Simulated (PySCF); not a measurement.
A side-by-side comparison of computed properties.

First species: C3H7F.
Atom-mapped SMILES: `[CH3:1][CH2:2][CH2:3][F:4]` (hydrogens: H5, H6, H7 on C1; H8, H9 on C2; H10, H11 on C3)

Second species: C4H7O2P.
SMILES with atom numbers: `[CH3:1][O:2]/[CH:3]=[P:4]/[C:5]([CH3:6])=[O:7]` (hydrogens: H8, H9, H10 on C1; H11 on C3; H12, H13, H14 on C6)

Structure used (GFN2-xTB), in Å, numbered top down from 1:
```
atom  x, y, z in Å
C1     3.047    0.548   -0.704
O2     1.734    0.879   -1.103
C3     0.742    0.321   -0.407
P4    -0.879    0.623   -0.769
C5    -1.571   -0.465    0.580
C6    -3.070   -0.480    0.610
O7    -0.873   -1.087    1.342
H8     3.717    1.088   -1.372
H9     3.226   -0.527   -0.796
H10    3.233    0.856    0.329
H11    1.002   -0.345    0.415
H12   -3.430    0.538    0.753
H13   -3.438   -1.122    1.407
H14   -3.441   -0.827   -0.353
```

Levels: CAM-B3LYP/def2-SVPD for dipole moment, HOMO energy, LUMO energy, HOMO–LUMO gap, static isotropic polarisability and electronic spatial extent ⟨r²⟩ about the centre of nuclear charge; TDDFT CAM-B3LYP/def2-SVPD for lowest singlet excitation; TDA CAM-B3LYP/def2-SVPD for lowest triplet excitation (Tamm–Dancoff); GFN2-xTB for rotational constant A and rotational constant C. Geometries: GFN2-xTB. Each species is one conformer at its optimised geometry, gas phase, non-relativistic unless stated. Electronic properties by PySCF.

Dipoles, sizes and rotational constants follow the conformer. The torsions of the flexible species, by atom-mapped SMILES:
- `[CH3:1][CH2:2][CH2:3][F:4]`: C1–C2–C3–F4 180°
- `[CH3:1][O:2]/[CH:3]=[P:4]/[C:5]([CH3:6])=[O:7]`: C1–O2–C3–P4 180°, C3–P4–C5–C6 180°

Task: Which has the higher HOMO energy?

Result: The second: -7.85 eV against -10.80 eV, a difference of 2.95 eV.

Task: Which has the higher ⟨r²⟩?

Result: The second: 1239 bohr² against 368 bohr², a difference of 871 bohr².

Task: Which of the two has the higher LUMO energy, and by how much?

Result: The first: 1.36 eV against -0.78 eV, a difference of 2.14 eV.

Task: Which has the higher static isotropic polarisability?

Result: The second: 88.4 au against 39.8 au, a difference of 48.6 au.

Task: Which of the two has the higher rotational constant A, and by how much?

Result: The first: 27.249 GHz against 5.921 GHz, a difference of 21.328 GHz.

Task: Which has the higher S1 energy?

Result: The first: 9.05 eV against 3.37 eV, a difference of 5.68 eV.

Task: Which of the two has the higher T1 energy, and by how much?

Result: The first: 8.77 eV against 2.31 eV, a difference of 6.46 eV.

Task: Which has the higher dipole moment?

Result: The first: 2.03 D against 1.47 D, a difference of 0.56 D.

On the first: The dipole equals about 6.8 × 10⁻³⁰ C·m (1 D = 3.33564 × 10⁻³⁰ C·m). The vertical singlet–triplet gap S1 − T1 is 0.28 eV (TDDFT singlet less Tamm–Dancoff triplet; S1: HOMO−1→LUMO, weight 0.69; T1: HOMO−1→LUMO, weight 0.58, beside HOMO−1→LUMO+1, weight 0.29).

On the second: The vertical singlet–triplet gap S1 − T1 is 1.06 eV (TDDFT singlet less Tamm–Dancoff triplet; S1: HOMO−1→LUMO, weight 0.91; T1: HOMO→LUMO, weight 0.94). The polarisability is 13.10 Å³ as a volume (1 au = 0.148185 Å³), or 1.43 au for each of the 62 electrons.

Cost: of two timed runs behind this (TDDFT CAM-B3LYP/def2-SVPD; inputs of 11 to 14 atoms), the shorter took 11 s of wall time and the longer 1.8 min, on one thread (processor not recorded).
